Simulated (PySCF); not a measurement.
propene (C₃H₆), singlet, geometry from GFN2-xTB; B3LYP/6-31G, TDA (PySCF).

Starting point, a job that works:

PySCF was given this input:
```python
from pyscf import gto, scf, dft, tdscf

mol = gto.Mole()
mol.atom = '''
    C     1.279892    0.123522    0.009191
    C     0.008252    0.474861    0.009243
    H     1.580863   -0.911474   -0.009262
    H     2.074598    0.849719    0.027481
    H    -0.266597    1.522093    0.028072
    C    -1.135740   -0.482434   -0.015379
    H    -0.783764   -1.510907   -0.033434
    H    -1.764433   -0.339590    0.863349
    H    -1.755096   -0.305534   -0.894541
'''
mol.basis = '6-31g'
mol.charge = 0
mol.spin = 0
mol.verbose = 4
mol.build()

mf = dft.RKS(mol)
mf.xc = 'b3lyp'
mf.kernel()
td = mf.TDA()
td.nstates = 5
td.kernel()
td.analyze()
```

It converges to -117.88141 Eh.

Edit:
```diff
 td.nstates = 5
+td.analyze()
 td.kernel()
-td.analyze()
```

Question: Predict the outcome of the edited job.

Answer: td.analyze() was called ahead of td.kernel(). The run stops with an error: `TypeError: unsupported operand type(s) for *: 'NoneType' and 'float'`.

Edit:
```diff
 td.nstates = 5
+td.max_cycle = 1
 td.kernel()
```

Question: What happens when this is run?

Answer: td.max_cycle is too small. The run doesn't converge: `TD-SCF states [0, 1, 2, 3, 4] not converged.`.

Edit:
```diff
 td = mf.TDA()
-td.nstates = 5
+td.nstate = 5
 td.kernel()
```

Question: Predict the outcome of the edited job.

Answer: td.nstate is no attribute, so the default of three states ran. The run ends without an error and gives excitation energies of 8.59, 8.84, 8.85 eV, where the correct input gives 8.59, 8.84, 8.85, 9.28, 9.48 eV.
